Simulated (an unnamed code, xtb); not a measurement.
One start, two levels: GeH3(tBu), start shape: trigonal monopyramidal, H at the apex.

```xyz
17

Ge    -1.6121     0.9074    -0.2677
C      0.0901    -0.1295    -0.0455
C      1.0009     0.6040     0.9329
C      0.7830    -0.2536    -1.3980
C     -0.2342    -1.5177     0.4957
H     -2.8063     0.5794     0.5791
H     -1.6912     2.0112    -1.2809
H     -1.1482     1.8905     0.7671
H      1.9285     0.0516     1.0837
H      1.2504     1.5945     0.5548
H      0.5120     0.7203     1.9006
H      1.0063     0.7311    -1.8072
H      0.1476    -0.7832    -2.1071
H      1.7192    -0.8033    -1.3022
H     -0.9094    -2.0444    -0.1787
H     -0.7101    -1.4458     1.4722
H      0.6735    -2.1125     0.6010
```
Charge 0, spin multiplicity 1.

With GFN2-xTB as run in xtb 6.7.1 the first stationary point (minimum) lies 17.2 kcal/mol below the start; the intended bonds are there, in a shape that is tetrahedral; point group C3v.

**Question.** What does PBE0/def2-TZVP, restricted in the unnamed code give from the same start?

**Answer.** The same connectivity: the first stationary point (minimum) lies 24.0 kcal/mol below the start; the intended bonds are there, in a shape that is tetrahedral; point group C3v.
Bond lengths (Å): Ge1–C2 1.982, Ge1–H6 1.542, Ge1–H7 1.542, Ge1–H8 1.542, C2–C3 1.525, C2–C4 1.525, C2–C5 1.525, C3–H9 1.097, C3–H10 1.094, C3–H11 1.094, C4–H12 1.094, C4–H13 1.094, C4–H14 1.097, C5–H15 1.094 (the first ones only); angles (°): C2–Ge1–H6 110.3, C2–Ge1–H7 110.3, C2–Ge1–H8 110.3, H6–Ge1–H7 108.7, H6–Ge1–H8 108.6, H7–Ge1–H8 108.6, Ge1–C2–C3 109.0, Ge1–C2–C4 108.9, Ge1–C2–C5 109.0, C3–C2–C4 110.0, C3–C2–C5 110.0, C4–C2–C5 110.0, C2–C3–H9 110.1, C2–C3–H10 111.9 (the first ones only). The multiplicity was held at 1; other spin states were not compared, and one may lie lower. Bonds are judged by distance (1.2 times the sum of covalent radii, 1.32 for bridging hydrogen, 1.5 where pieces are held stiffly; atoms across a flat four-ring of two O, N, S or halogen bridges, and doubly bridged s-block atoms, are not joined).
